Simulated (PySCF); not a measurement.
## From a computed spectrum to the compound

A species of 5 atoms with charge 0 has these harmonic modes (PBE0, small Gaussian bases with core potentials, PySCF 2.14.0):

```
cm⁻¹  km/mol  symmetry
  26    21.8        a1
  85     5.3        b2
  88    11.9        b1
 101     0.0        a2
 121     7.4        a1
 313   130.4        b2
 313    25.9        a1
2270    48.1        b2
2270     6.2        a1
```

(1) Which species is it, and in which structure?

Results:

(1) Eu(CN)2 (singlet in the valence; each metal's 4f electrons, 7 of them, lie in its core potential, out of spins and levels):
```xyz
5

Eu    0.0000    0.0000   -0.2853
C     2.3257    0.0000    0.6994
N     3.4645    0.0000    0.9586
C    -2.3257    0.0000    0.6994
N    -3.4645    0.0000    0.9586
```
Ideal gas at 298.15 K and 1 bar: S = 398.3 J/(mol K), Cp = 88.0 J/(mol K), H − H(0 K) = 22.1 kJ/mol (rigid rotor, harmonic modes, spin degeneracy alone, that of the 4f electrons in the core included; the modes under 60 cm⁻¹ make these uncertain). An lcecp potential fixes the number of 4f electrons, so in runs with it no electron can move into or out of that shell.
 This is one of several that fit.

Run time: the PySCF run behind this (5 atoms in its input) needed 31 s of wall time on 2 threads of Arm Neoverse V1. The host was shared with other jobs.
